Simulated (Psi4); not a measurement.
C5H5Tl, charge +1, doublet, at the geometry of the source list (a state made from the parent by changing its charge; the spin is typed, not shown lowest) (core potentials on Tl).

Here is a job for Psi4.
```
memory 2 GB

molecule mol {
1 2
Tl    1.537400    0.154700   -1.582600
C     0.382000   -1.045200    0.475400
C    -0.632600   -0.904500   -0.495700
C    -0.914500    0.472100   -0.636200
C    -0.074700    1.181700    0.249000
C     0.726300    0.243600    0.936600
H     0.710500   -1.974100    0.908300
H    -1.205500   -1.708200   -0.926300
H    -1.737800    0.889900   -1.189400
H    -0.152100    2.229600    0.481900
H     1.361100    0.460300    1.779000
}

set {
  basis def2-sv(p)
  reference uks
}

energy('r2scan')
print_variables()
```

What is the computed number of basis functions (R2SCAN/def2-SV(P) (Psi4))?

106

Give the total energy at the level R2SCAN/def2-SV(P).

-365.5769 Eh

Estimate the nuclear repulsion energy that R2SCAN/def2-SV(P) returns for this input.

291.7570 Eh

Estimate the <S^2> that R2SCAN/def2-SV(P) returns for this input.

0.779

These values belong to the state on which the SCF converged, which isn't shown to be the lowest.
